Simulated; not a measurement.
Reaction (substitution at a C–O bond): `NBOCN` + `BO` → `BOCN` + `NBO`

Calculated with an electronic-structure code (gas phase, PBE0-D4/def2-TZVP geometries, no zero-point term in ΔE). CCSD(T)/CBS adds triple-zeta CCSD(T) − MP2 to the extrapolated MP2 energy (def2 sets, frozen cores). This one scheme is used for every species. DFT in def2-TZVPP. Each species was taken in one conformer, which may not be the lowest.

`NBOCN`:

Z-matrix (Å, degrees):
```
C
N 1 1.439
O 1 1.405 2 110.4
H 1 1.096 2 107.7 3 120.9
H 1 1.097 2 114.2 3 -118.6
H 2 1.012 1 111.7 3 77.2
H 2 1.011 1 111.4 3 -161.1
B 3 1.369 1 119.2 2 79.2
N 8 1.398 3 118.7 1 -172.7
H 8 1.201 3 121.1 1 9.3
H 9 1.003 8 122.6 3 -177.9
H 9 1.006 8 122.7 3 2.5
```

`BO`:

```xyz
5

B    -0.313    0.251   -0.126
O     0.479   -0.839   -0.149
H    -1.176    0.308   -0.953
H    -0.145    1.114    0.693
H     1.155   -0.836    0.535
```

`BOCN`:

Z-matrix (Å, degrees):
```
C
O 1 1.440
N 1 1.414 2 113.7
H 1 1.094 2 108.5 3 -122.5
H 1 1.092 2 106.0 3 120.1
B 2 1.339 1 121.9 3 118.5
H 3 1.011 1 112.2 2 -63.4
H 3 1.011 1 112.0 2 59.4
H 6 1.205 2 120.2 1 0.1
H 6 1.197 2 117.4 1 -179.6
```

`NBO`:

Z-matrix (Å, degrees):
```
N
B 1 1.397
H 1 1.003 2 122.7
H 1 1.006 2 122.6 3 -180.0
O 2 1.371 1 118.7 3 -180.0
H 2 1.202 1 119.9 3 -0.0
H 5 0.957 2 112.5 1 -180.0
```

```json
{"level": "LDA (SPW92)", "ΔE (kcal/mol)": "-5.2", "difference from CCSD(T)/CBS": "-1.1"}
{"level": "PBE-D4", "ΔE (kcal/mol)": "-4.8", "difference from CCSD(T)/CBS": "-0.7"}
{"level": "PBE0-D4", "ΔE (kcal/mol)": "-4.4", "difference from CCSD(T)/CBS": "-0.3"}
{"level": "CAM-B3LYP-D4", "ΔE (kcal/mol)": "-4.3", "difference from CCSD(T)/CBS": "-0.2"}
{"level": "ωB97X-V", "ΔE (kcal/mol)": "-4.0", "difference from CCSD(T)/CBS": "0.1"}
{"level": "ωB97M-V", "ΔE (kcal/mol)": "-4.1", "difference from CCSD(T)/CBS": "0.0"}
{"level": "PBE-QIDH", "ΔE (kcal/mol)": "-4.2", "difference from CCSD(T)/CBS": "-0.1"}
{"level": "BLYP", "ΔE (kcal/mol)": "-5.0", "difference from CCSD(T)/CBS": "-0.9"}
{"level": "r2SCAN", "ΔE (kcal/mol)": "-4.7", "difference from CCSD(T)/CBS": "-0.6"}
{"level": "PBE0", "ΔE (kcal/mol)": "-4.6", "difference from CCSD(T)/CBS": "-0.5"}
{"level": "CAM-B3LYP", "ΔE (kcal/mol)": "-4.5", "difference from CCSD(T)/CBS": "-0.4"}
{"level": "LC-ωPBE", "ΔE (kcal/mol)": "-4.5", "difference from CCSD(T)/CBS": "-0.4"}
{"level": "HF/def2-SVP", "ΔE (kcal/mol)": "-3.3", "difference from CCSD(T)/CBS": "0.8"}
{"level": "MP2/def2-SVP", "ΔE (kcal/mol)": "-4.0", "difference from CCSD(T)/CBS": "0.1"}
{"level": "CCSD(T)/def2-SVP", "ΔE (kcal/mol)": "-3.7", "difference from CCSD(T)/CBS": "0.4"}
{"level": "SCS-MP2/def2-TZVPP", "ΔE (kcal/mol)": "-4.0", "difference from CCSD(T)/CBS": "0.1"}
{"level": "CCSD(T)/CBS", "ΔE (kcal/mol)": "-4.1", "difference from CCSD(T)/CBS": "0"}
```

(1) What do rigid-rotor, harmonic-oscillator terms from PBE0-D4/def2-TZVP frequencies (298.15 K, 1 bar) make of the CCSD(T)/CBS value? (An estimate is asked.)

Largest T1 diagnostic among the species: 0.014.

Answers

(1) Computed: ΔZPE = +0.4 kcal/mol, ΔH = -4.0 kcal/mol, ΔS = -4 J/(mol·K), ΔG = -3.7 kcal/mol.

From BLYP to BHLYP (50 % exact exchange), in def2-TZVPP and without D4, ΔE moves by +0.9 kcal/mol. Leaving LDA and LC-ωPBE aside and taking each functional with its dispersion term where it has one, the values, not all of them listed here, spread over 0.9 kcal/mol, from PBE-D4 to BHLYP-D4.

CCSD(T)/CBS has its own doubt, a few kJ/mol and more with outer-core shells, so smaller differences from it don't rank the levels.

Wall times of runs on species here (5 to 12 atoms): PBE-D4/def2-TZVPP single point (4 runs), 0.75 to 2.8 s each; BHLYP-D4/def2-TZVPP single point (4 runs), 0.66 to 2.8 s each; CCSD(T)/def2-SVP single point (4 runs), 0.3 to 5.5 s each; wB97X-V/def2-TZVPP single point (4 runs), 2.3 to 8 s each; PBE0-D4/def2-TZVP relaxation (4 runs), 3.9 to 88 s each; PBE0-D4/def2-TZVP vibrational analysis (4 runs), 13 s to 2.2 min each. They ran on 2 to 4 threads of Arm Neoverse V1 (where recorded). Some hosts were shared with other jobs. The program was a development build.
